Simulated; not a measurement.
Species: Sm+. Configuration: [Xe] 4f5 6s2 (not the ground configuration). Calculated with a radial shooting solver on a logarithmic mesh with Libxc functionals: Dirac Kohn-Sham, PBE, spin-unpolarised, spherical densities, finite nucleus; open shells fill j = l - 1/2 first; Fermi nuclear charge, rms radius 4.962 fm.

Normalised radial functions P(r) = r R(r) (large component), r in bohr:

r	6s1/2
0.00202	0.0252
0.002738	0.0314
0.003711	0.0384
0.005029	0.0457
0.006815	0.0522
0.009237	0.0561
0.01252	0.0546
0.01697	0.0440
0.02299	0.0210
0.03116	-0.0149
0.04223	-0.0570
0.05724	-0.0872
0.07757	-0.0785
0.1043	-0.0158
0.1413	0.0809
0.1916	0.1305
0.2596	0.0520
0.3518	-0.1160
0.4768	-0.1870
0.6462	-0.0258
0.8758	0.2304
1.187	0.2897
1.609	0.0316
2.18	-0.3612
2.955	-0.5983
4.005	-0.5467
5.427	-0.3034
7.355	-0.0990
9.968	-0.0164

6s1/2: eigenvalue -9.942 eV, 5 radial nodes at r = 0.0278, 0.110, 0.287, 0.666, 1.65 bohr, <r> = 3.64 bohr, 90 % of the charge inside 5.24 bohr.

Timing: the calculation behind this took 0.14 s (wall time) on one thread (processor not recorded).
